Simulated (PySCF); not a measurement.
Ranking problems on computed properties.

Species are written as SMILES; each is one conformer at its optimised geometry, gas phase, non-relativistic unless stated. Electronic properties by PySCF.

The conformers computed, where there is a choice (atom-mapped SMILES and torsion angles):
- `[CH3:1][C:2](=[O:3])[C@H:4]([CH3:5])[C:6]([NH2:7])=[O:8]`: C1–C2–C4–C5 22°, C2–C4–C6–N7 -68°, H–N7–C6–C4 173°, H–N7–C6–C4 16°
- `[CH3:1][NH2+:2][C@@H:3]([CH2:4][CH2:5][F:6])[C:7]([F:8])([F:9])[F:10]`: C1–N2–C3–C4 158°, N2–C3–C4–C5 -69°, C3–C4–C5–F6 60°, N2–C3–C7–F8 -172°
- `[CH3:1][CH2:2][N:3]([CH2:4][CH3:5])[C:6]([CH3:7])=[O:8]`: C1–C2–N3–C4 88°, C2–N3–C4–C5 86°, C2–N3–C6–C7 180°
- `[CH3:1][CH2:2][CH2:3][N:4]([CH3:5])[C:6]([CH3:7])=[O:8]`: C1–C2–C3–N4 61°, C2–C3–N4–C5 68°, C3–N4–C6–C7 177°
- `[CH3:1][O:2][CH2:3]/[CH:4]=[CH:5]/[N:6]([CH3:7])[CH3:8]`: C1–O2–C3–C4 67°, O2–C3–C4–C5 -112°, C4–C5–N6–C7 7°
- `[F:1][C@H:2]1[CH2:3][Si@@H:4]([CH:5]2[CH2:6][CH2:7]2)[CH2:8]1`: C3–Si4–C5–C6 -170°
- `[CH3:1][N:2]([CH3:3])[CH2:4][c:5]1[cH:6][n:7][o:8][c:9]1[SiH3:10]`: C1–N2–C4–C5 -77°, N2–C4–C5–C6 148°

The conformers of `CN1CCC(O)CC1` and `CO[Si](N)(OC)OCC#N` aren't listed.

**Question.** Rank by smallest rotational constant, lowest first (GFN2-xTB).
A. `C[NH2+][C@@H](CCF)C(F)(F)F`
B. `N(C)(C)/C=C/COC`
C. `CC(=O)[C@H](C)C(N)=O`
D. `C(N(C)C(C)=O)CC`
E. `CCN(CC)C(C)=O`
F. `C=C=C(C)C`

**Answer.** A (0.712 GHz), B (0.844 GHz), E (1.180 GHz), D (1.258 GHz), C (1.370 GHz), F (2.676 GHz).

**Question.** By how much do the two ends of that ranking differ?

**Answer.** By 1.964 GHz, between `C=C=C(C)C` and `C[NH2+][C@@H](CCF)C(F)(F)F`.

**Question.** Rank by HOMO–LUMO gap, lowest first (PBE0/pcSseg-1 at GFN2-xTB geometries).
A. `C[NH2+][C@@H](CCF)C(F)(F)F`
B. `CN1CCC(O)CC1`
C. `N[Si](OCC#N)(OC)OC`
D. `CCN(CC)C(C)=O`
E. `CC(=O)[C@H](C)C(N)=O`
F. `F[C@H]1C[Si@@H](C2CC2)C1`

**Answer.** E (6.45 eV), B (7.68 eV), D (7.79 eV), C (8.15 eV), F (8.67 eV), A (10.37 eV).

**Question.** By how much do the two ends of that ranking differ?

**Answer.** By 3.92 eV, between `C[NH2+][C@@H](CCF)C(F)(F)F` and `CC(=O)[C@H](C)C(N)=O`.

**Question.** Rank by dipole moment, highest first (PBE0/pcSseg-1 at GFN2-xTB geometries).
A. `CCN(CC)C(C)=O`
B. `CN(C)Cc1cnoc1[SiH3]`
C. `C(=C=C)(C)C`
D. `F[C@H]1C[Si@@H](C2CC2)C1`
E. `O(C)C/C=C/N(C)C`
F. `C(C)([C@@H](C(=O)N)C)=O`

**Answer.** B (4.69 D), A (3.92 D), E (3.14 D), D (2.38 D), F (1.43 D), C (0.63 D).

**Question.** Rank by HOMO energy, lowest first (PBE0/pcSseg-1 at GFN2-xTB geometries).
A. `C(C)(N(CC)CC)=O`
B. `COC/C=C/N(C)C`
C. `C1CC(O)CCN1C`
D. `CC(=O)[C@H](C)C(N)=O`
E. `CO[Si](N)(OC)OCC#N`
F. `C=C=C(C)C`
G. `C(C[C@@H](C(F)(F)F)[NH2+]C)F`

**Answer.** G (-14.28 eV), E (-7.79 eV), D (-7.42 eV), F (-6.91 eV), A (-6.79 eV), C (-6.31 eV), B (-5.70 eV).

**Question.** Give the two extremes of that set in hartree.

**Answer.** `C[NH2+][C@@H](CCF)C(F)(F)F`: -0.525 Eh; `COC/C=C/N(C)C`: -0.209 Eh.

Timing: 9 timed runs behind this (PBE0/pcSseg-1 NMR shielding; inputs of 13 to 22 atoms) took 9.5 s to 1.8 min of wall time each (median 43 s), on one thread of Arm Neoverse V1 or Arm Neoverse V2 (where recorded). Some hosts were shared with other jobs, which can slow a run.
